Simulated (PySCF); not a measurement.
A GIAO shielding run with PySCF 2.14 (density fitting, non-relativistic, gas phase) on SMILES CN[Si@@H](C)NCC(F)(F)F, C$_{4}$H$_{11}$F$_{3}$N$_{2}$Si:

```
$ OMP_NUM_THREADS=1 python probes_run.py task.json out

{"job": {"kind": "nmr", "xc": "PBE0", "basis": "pcSseg-1"}, "charge": 0, "multiplicity": 1}
C      2.876993    -0.587974    -0.219771
N      1.960640    -0.535204     0.897584
Si     0.393277     0.174098     0.828137
C      0.261446     2.011235     0.345806
N     -0.337428    -0.697851    -0.486677
C     -1.592730    -0.328578    -1.056269
C     -2.782256    -0.682232    -0.161819
F     -2.811400     0.037693     0.968363
F     -3.957016    -0.468595    -0.779727
F     -2.772008    -1.972266     0.205388
H      2.303267    -0.725346    -1.132465
H      3.472880     0.326386    -0.318787
H      3.558966    -1.432703    -0.101920
H      2.453621    -0.450322     1.772083
H     -0.158363    -0.057156     2.166431
H      0.549406     2.178371    -0.689365
H      0.913839     2.618262     0.966567
H     -0.747258     2.390457     0.479633
H     -0.214695    -1.699798    -0.457755
H     -1.757971    -0.833523    -2.015443
H     -1.622129     0.751989    -1.210463
```

Hardware: 1 thread of an Intel Xeon Platinum 8259CL, shared host. The job also computes population analyses, field gradients.

Problem. How large is the calculation?

Solution. 90 electrons, 232 basis functions and 1218 auxiliary functions.

Problem. How long does it take, and how much memory does it need?

Solution. 69 s of wall time, with 12 SCF cycles and 4 response iterations; peak memory 1.1 GiB. Times on a shared host scatter by some tens of per cent.
